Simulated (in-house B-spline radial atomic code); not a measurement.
Lr²⁺. Computed with a B-spline radial atomic code. Model: all-electron spherical atom, spin shells full or empty, radial basis limit, no spin-orbit coupling, Breit or QED, empty-state partial waves extrapolated as (l+1/2)^-4, RPA, G0W0 and static COHSEX of the highest shell as one setting changes (uncorrelated shells keep exact exchange).

In a row where one electron alone is correlated, RPA and GW hold only self-correlation.

Without the two-electron picture change, core correlation of heavy ions comes too large.

Given: element Lr; charge 2; filled core Rn; hamiltonian one-electron scalar X2C; mean-field start r2SCAN; highest l of empty states 9; nuclear rms radius 5.9465 fm; highest mean-field shell 7s up.

Shell: 5f 7 7, 7s 1 0 (electrons up and down).

| lowest nl shells left uncorrelated | RPA correlation energy (hartree) | G0W0 level (eV) | G0W0 minus most complete (meV) | COHSEX level (eV) |
| --- | --- | --- | --- | --- |
| 0 | -9.81 | -22.209 | 0 | -23.779 |
| 1 | -9.4519 | -22.209 | 0.1 | -23.779 |
| 2 | -9.2115 | -22.209 | -0.2 | -23.78 |
| 3 | -8.5318 | -22.208 | 0.2 | -23.779 |
| 4 | -8.3233 | -22.21 | -1 | -23.782 |
| 5 | -7.669 | -22.209 | -0.5 | -23.781 |
| 6 | -6.56 | -22.206 | 2.2 | -23.777 |
| 7 | -6.3696 | -22.211 | -2.2 | -23.787 |
| 8 | ? | ? | ? | ? |
| 9 | -4.7667 | -22.203 | 5.6 | -23.777 |
| 10 | -3.2943 | -22.178 | 31.1 | -23.74 |
| 11 | ? | ? | ? | ? |
| 12 | -2.6577 | -22.188 | 21 | -23.773 |
| 13 | -1.768 | -22.163 | 45.4 | -23.729 |
| 14 | -1.5875 | -22.193 | 15.8 | -23.795 |
| 15 | -0.94772 | -21.921 | 287.3 | -23.496 |
| 16 | -0.017419 | -21.301 | 907.3 | -22.426 |

Question: What follows for lowest nl shells left uncorrelated = 11?

Answer: RPA correlation energy -3.1441 hartree; G0W0 level -22.187 eV; G0W0 minus most complete 21.9 meV; COHSEX level -23.761 eV.

Question: What follows for lowest nl shells left uncorrelated = 8?

Answer: RPA correlation energy -5.7893 hartree; G0W0 level -22.21 eV; G0W0 minus most complete -1.8 meV; COHSEX level -23.789 eV.

Timing: 17 timed runs behind this took 1.6 to 18 s of wall time each (median 9.6 s), on one thread of Arm Neoverse V1. The hosts were shared with other jobs.
